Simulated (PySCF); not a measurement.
Finite-field polarisability of N(2+) (nitrogen, charge +2)

[He] 2s2 2p1, 2P determinant. Computed with PySCF 2.14 in aug-cc-pCVTZ-DK with one added diffuse shell each of s, p, d, f type (8s7p5d3f, 75 functions), with scalar relativity by spin-free X2C-1e. Frozen: 1s2. Energy changes in a uniform field (μhartree):

```
axis  F (au)        HF       MP2      CCSD   CCSD(T)
   x  0.0084   -99.094   -90.917   -88.163   -88.099
   x  0.0168  -396.353  -363.737  -352.680  -352.423
   y   0.009  -100.404   -94.899   -91.299   -91.249
   y   0.018  -401.583  -379.589  -365.194  -364.996
```

By symmetry the remaining axis equals x.

**Question.** Derive α along x at CCSD(T) from the two fields.

**Answer.** With ΔE = −αF²/2 − γF⁴/24, α = −(16 ΔE(F) − ΔE(2F))/(6F²) = 2.497 bohr³.

**Question.** And the mean polarisability at each level?

**Answer.** The components xx, yy, zz at CCSD(T) are 2.497, 2.253, 2.497, the third axis being equal by symmetry to one of the two computed. Means: HF 2.699, MP2 2.499, CCSD 2.417, CCSD(T) 2.416 bohr³.
